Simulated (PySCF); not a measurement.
Screening by computed properties: pick the candidate that meets the target.

All species are isolated and taken at one optimised geometry, non-relativistic unless stated. Electronic properties by PySCF.

Dipoles, sizes and rotational constants follow the conformer. The torsions of the flexible species, by atom-mapped SMILES:
- `[CH3:1][C:2]#[C:3][CH2:4][CH:5]1[CH2:6][CH2:7][CH2:8]1`: C3–C4–C5–C6 66°
- `[CH3:1][CH2:2][S@@:3]([CH3:4])=[O:5]`: C1–C2–S3–C4 -170°

Problem. Wanted: electronic spatial extent ⟨r²⟩ about the centre of nuclear charge below 640 bohr² (wB97X-D/def2-SVPD) and lowest singlet excitation below 6.3 eV (TDDFT wB97X-D/def2-SVPD), at PBE0-D3(BJ)/def2-SVP geometries. Which candidate meets both?
A. `[Cl][Ga]([C]#C)[Cl]`
B. `CC#CCC1CCC1`
C. `CC[S@@](C)=O`
D. `CB(C)(C)<-P`

Solution. C. Computed values:
| species | electronic spatial extent ⟨r²⟩ about the centre of nuclear charge | lowest singlet excitation |
| --- | --- | --- |
| CC[S@@](C)=O | 584 bohr² | 6.01 eV |
| CB(C)(C)<-P | 696 bohr² | 7.39 eV |
| [Cl][Ga]([C]#C)[Cl] | 1010 bohr² | 5.28 eV |
| CC#CCC1CCC1 | 1504 bohr² | 6.53 eV |

Problem. Wanted: HOMO–LUMO gap above 10.5 eV (wB97X-D/def2-SVPD) and dipole moment below 3 D (wB97X-D/def2-SVPD), at PBE0-D3(BJ)/def2-SVP geometries. Which candidate meets both?
A. `[Cl][Ga]([C]#C)[Cl]`
B. `CC[S@@](C)=O`
C. `CC#CCC1CCC1`
D. `CB(C)(C)<-P`

Solution. C. Computed values:
| species | HOMO–LUMO gap | dipole moment |
| --- | --- | --- |
| [Cl][Ga]([C]#C)[Cl] | 10.39 eV | 2.54 D |
| CC[S@@](C)=O | 10.59 eV | 4.19 D |
| CC#CCC1CCC1 | 11.25 eV | 0.19 D |
| CB(C)(C)<-P | 11.39 eV | 3.52 D |

Problem. Wanted: static isotropic polarisability between 80 au and 90 au (wB97X-D/def2-SVPD) and HOMO energy below -8.7 eV (wB97X-D/def2-SVPD), at PBE0-D3(BJ)/def2-SVP geometries. Which candidate meets both?
A. `CC[S@@](C)=O`
B. `CB(C)(C)<-P`
C. `CC#CCC1CCC1`
D. `[Cl][Ga]([C]#C)[Cl]`

Solution. B. Computed values:
| species | static isotropic polarisability | HOMO energy |
| --- | --- | --- |
| CC[S@@](C)=O | 64.2 au | -8.51 eV |
| [Cl][Ga]([C]#C)[Cl] | 74.1 au | -10.82 eV |
| CB(C)(C)<-P | 83.8 au | -9.69 eV |
| CC#CCC1CCC1 | 94.1 au | -8.93 eV |

Timing: 4 timed runs behind this (TDDFT wB97X-D/def2-SVPD; inputs of 6 to 20 atoms) needed 42 s to 7.6 min of wall time each, on one thread of Arm Neoverse V1 (where recorded). Some hosts were shared with other jobs.
